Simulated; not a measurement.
Rn+, 85 electrons, occupied as [Hg] 6p5. All-electron calculation, scalar-relativistic Kohn-Sham, XLYP, spin-polarised, spherical densities, point nucleus; open shells are filled with parallel spins first (spin-orbit coupling, left out, can overturn this in heavy ions). Program: a radial shooting solver on a logarithmic mesh with Libxc functionals.

Radial electron density D(r) = 4 pi r^2 rho(r):

r (bohr)  D(r) (e/bohr)   spin D(r)
0.002631          53.31  -0.0000281
0.003062          62.61  -0.0000138
0.003565          72.63   0.0000153
0.00415           83.06   0.0000686
0.004832          93.46    0.000160
0.00558           102.7    0.000301
0.006496          111.2    0.000535
0.007562          117.6    0.000896
0.008804          121.2     0.00144
0.01025           121.7     0.00223
0.01193           119.2     0.00334
0.01378           115.0     0.00475
0.01604           110.3     0.00664
0.01867           107.6     0.00890
0.02174           109.4      0.0113
0.02531           117.2      0.0135
0.02923           129.8      0.0148
0.03403           145.9      0.0146
0.03961           159.7      0.0123
0.04612           165.6     0.00779
0.05369           160.7     0.00234
0.0625            147.6    -0.00145
0.07218           134.9   -0.000644
0.08403           130.2     0.00647
0.09783           137.9      0.0178
0.1139            151.4      0.0263
0.1326            156.7      0.0243
0.1543            143.9      0.0115
0.1782            119.4   -0.000104
0.2075            96.92     0.00402
0.2416            92.03      0.0279
0.2812            101.8      0.0507
0.3274            108.6      0.0450
0.3781            99.77      0.0155
0.4402            76.59    -0.00179
0.5124            52.60      0.0324
0.5966            38.07      0.0998
0.6945            32.53       0.132
0.8085            29.46      0.0848
0.9337            24.80     0.00692
1.087             18.33     -0.0102
1.265             12.55       0.104
1.473             8.732       0.314
1.715             6.519       0.511
1.997             5.009       0.596
2.306             3.710       0.544
2.684             2.415       0.397
3.125             1.355       0.233
3.638            0.6428       0.110
4.235            0.2530      0.0415
4.93            0.08064      0.0122
5.694           0.02144     0.00295
6.629          0.003859    0.000460
7.717         0.0004899   0.0000473

D(r) has 4 maxima, at r = 0.00969, 0.0465, 0.129, 0.327 bohr, and minima at 0.0191, 0.0827, 0.232 bohr, inside which lie 1.85, 10.96, 30.07 electrons.

Run time: the run behind this took 0.36 s on one thread (processor not recorded).
